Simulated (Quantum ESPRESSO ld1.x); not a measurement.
Species: Rn XV. Configuration: [Xe] 4f14 5d4. Method: scalar-relativistic Kohn-Sham, revPBE, spin-unpolarised, spherical densities, point nucleus; computed with ld1.x of Quantum ESPRESSO 7.5.

Radial electron density D(r) = 4 pi r^2 rho(r):

```
   r/bohr * D(r) (the largest magnitude, 165, reaches the edge; | marks zero)
  0.00132 |       *
 0.001512 |        *
 0.001718 |          *
 0.001969 |            *
 0.002256 |              *
 0.002584 |                *
 0.002961 |                   *
 0.003392 |                      *
 0.003886 |                         *
 0.004452 |                            *
 0.005101 |                               *
 0.005844 |                                  *
 0.006695 |                                     *
 0.007671 |                                      *
 0.008788 |                                       *
  0.01007 |                                        *
  0.01154 |                                       *
  0.01322 |                                      *
  0.01502 |                                    *
  0.01721 |                                   *
  0.01972 |                                   *
  0.02259 |                                    *
  0.02588 |                                       *
  0.02965 |                                           *
  0.03397 |                                                *
  0.03892 |                                                    *
  0.04459 |                                                      *
  0.05108 |                                                     *
  0.05852 |                                                  *
  0.06705 |                                              *
  0.07682 |                                           *
  0.08801 |                                           *
   0.1008 |                                              *
   0.1155 |                                                  *
   0.1313 |                                                   *
   0.1504 |                                                *
   0.1723 |                                         *
   0.1974 |                                 *
   0.2262 |                              *
   0.2591 |                               *
   0.2969 |                                  *
   0.3402 |                                   *
   0.3897 |                               *
   0.4465 |                        *
   0.5115 |                *
   0.5861 |            *
   0.6714 |         *
   0.7692 |        *
   0.8813 |      *
     1.01 |    *
    1.148 |  *
    1.315 |*
    1.506 *
    1.726 *
    1.977 *
    2.265 *
    2.595 *
    2.973 *
```

D(r) has 4 maxima, at r = 0.00975, 0.0464, 0.129, 0.327 bohr, and minima at 0.0192, 0.0826, 0.234 bohr, inside which lie 1.87, 10.92, 30.18 electrons.

Cost: the run behind this took 0.81 s on one thread (processor not recorded).
